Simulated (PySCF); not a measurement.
Species: HfCpH3, C₅H₈Hf (singlet state).
Geometry (PBE0-D3(BJ)/def2-SVP, Å), atoms numbered from 1 in this order:
```xyz
14
C5H8Hf angstrom
Hf    -0.0319   -0.0010   -1.4284
C     -1.1828   -0.0857    0.7797
C     -0.4352    1.1172    0.7680
C      0.9376    0.7674    0.7272
C      1.0354   -0.6451    0.7222
C     -0.2788   -1.1750    0.7569
H     -2.2702   -0.1623    0.7792
H     -0.8420    2.1265    0.7813
H      1.7759    1.4624    0.6858
H      1.9602   -1.2194    0.6831
H     -0.5489   -2.2297    0.7580
H      1.7234   -0.0160   -2.0533
H     -0.9199    1.5503   -1.9480
H     -0.9421   -1.5333   -1.9684
```

Definitions: NICS(0) = −σiso at the ring centroid; NICS(1) = −σiso and NICS(1)zz = −σzz at ±1 Å along the ring normal z. Level: GIAO PBE0/pcSseg-1 (def2-TZVP on Hf) (PySCF, non-relativistic apart from core potentials, gas phase) on the PBE0-D3(BJ)/def2-SVP geometry, one conformer. Atoms past krypton carry core potentials. Spin–orbit coupling is left out although an atom past zinc is present.

Ring bond lengths (Å), with Mayer bond orders in brackets: C2–C3 1.416 (1.24), C3–C4 1.417 (1.23), C4–C5 1.416 (1.24), C5–C6 1.417 (1.22), C6–C2 1.416 (1.24).

**Question.** Give the NICS values of each ring in ppm.

**Answer.** 
```csv
ring,type,NICS(0),"NICS(1), two faces","NICS(1)zz, two faces",rms pucker (Å),"centre to ring atoms, mean (Å)"
C2–C3–C4–C5–C6,5-membered carbocycle,-20.1,-12.1 / -22.4,-26.9 / 10.0,0.00,1.20
```

**Question.** What can be read from them?

**Answer.** 
- C2–C3–C4–C5–C6: mean NICS(1)zz -8.5 ppm, shielded. C2, C3, C4, C5, C6 have four or more neighbours, and the NICS criterion for π rings isn't applied. The two faces differ by 36.9 ppm, so no symmetry operation interchanges them.

**Question.** What is the mean of the two in-plane components of NICS at the second NICS(1) probe listed for ring C2–C3–C4–C5–C6, 1 Å off the ring?

**Answer.** The isotropic value is a third of the trace: (3 × -22.4 − (10.0))/2 = -38.6 ppm.

**Question.** List the ring angles.

**Answer.** 
- C2–C3–C4–C5–C6: C2 108.4°, C3 107.6°, C4 108.3°, C5 108.0°, C6 107.7°; sum 540.0° against 540° for a flat convex ring.

**Question.** How do the values depend on the level or the medium?

**Answer.** 
| level | NICS(0), C2–C3–C4–C5–C6 | mean NICS(1)zz, C2–C3–C4–C5–C6 |
| --- | --- | --- |
| PBE0/pcSseg-1 (def2-TZVP on Hf), gas | -20.1 | -8.5 |
| wB97X-D/pcSseg-1 (def2-TZVP on Hf), gas | -19.8 | -9.1 |

The geometry is the same throughout.

Wall time of the runs with 14 atoms in the input: wB97X-D/pcSseg-1 Hf:def2-TZVP NMR shielding, 37 s; PBE0/pcSseg-1 Hf:def2-TZVP NMR shielding, 38 s. They ran on one thread of Arm Neoverse V1. Each time covers all that its run computed. The hosts were shared, so the times are rough.
